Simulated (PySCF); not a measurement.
Level of theory: PBE-D3(BJ)/def2-TZVP // PBE0-D4/def2-SVP (PySCF 2.14.0). Isolated molecules, 0 K electronic values unless said otherwise. Excitations are Tamm–Dancoff values on a coarser integration grid. The basis has no diffuse functions, so Rydberg states are missing or too high.

Reference species (SMILES): `[SiH3]c1c(Cl)ccc2ccccc12` (neutral, multiplicity 1).

```json
{
  "HOMO": "-5.69 eV",
  "HOMO–LUMO gap": "3.28 eV",
  "T1 excitation (TDA)": "2.86 eV"
}
```

Changed species: `[SiH3]c1cccc2cc(Cl)ccc12`.

### Question
Give the shifts of the HOMO, HOMO–LUMO gap and T1 excitation (TDA).

### Answer
the HOMO decreases by 0.06 eV, to -5.75 eV; the HOMO–LUMO gap drops by 0.02 eV, to 3.26 eV; the T1 excitation (TDA) hardly moves.
